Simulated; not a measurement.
The numbers below are computed, except where a source is named.
Numerical settings for the fermium ion Fm8+, [Rn] 5f6. Code: a radial shooting solver on a logarithmic mesh with Libxc functionals. Model: scalar-relativistic Kohn-Sham, PBE, spin-polarised, spherical densities, finite nucleus; open shells are filled with parallel spins first (spin-orbit coupling, left out, can overturn this in heavy ions); Fermi nuclear charge, rms radius 5.89 fm (estimated from 0.836 A^(1/3) + 0.57 fm). The defaults (mesh step 0.008 in ln r, mesh end at 40 bohr or more with all orbitals vanishing there, Anderson mixing 0.5 over 9 steps, residual threshold near 1e-9 with the energy settled to 1e-9 hartree or 1e-11 of itself, here a cap of 68 iterations) give E = -34676.566 hartree and 5f at -131.76 eV in 15 iterations. Run on one thread of a shared host, so times are rough (Intel(R) Xeon(R) Platinum 8488C): 0.38 s of CPU time, 0.38 s wall, 15 iterations on 2189 mesh points. Changes against that run (0 stands for a change within the tolerance of the run):

setting,iterations,converged,E (mhartree),e(5f) (meV),CPU (s)
mesh step in ln r 0.2,4,no,diverged,-,0.02
mesh step in ln r 0.012,15,yes,0,0,0.27
mesh step in ln r 0.08,2,no,diverged,-,0.01
mesh end (bohr) 3,14,yes,+77.5,+776,0.38
mesh end (bohr) 2,14,yes,+4.41e+03,+1.73e+04,0.32
residual threshold 0.001,11,yes,0,+0.092,0.31
residual threshold 0.1,11,yes,0,+0.092,0.3
mixing 0.2,18,yes,0,0,0.42
"linear mixing, mixing 1",68,no,+0.504,+39.7,2
"linear mixing, mixing 0.5",30,yes,0,0,0.72
mixing history 20,20,yes,0,0,0.48
iteration cap 2,2,no,+1.86e+04,-9.28e+04,0.08

Settings that end as converged yet miss the energy by more than 1 mhartree: mesh end (bohr) 3 (+0.0775 hartree); mesh end (bohr) 2 (+4.41 hartree). A mesh that ends early acts as a hard wall.
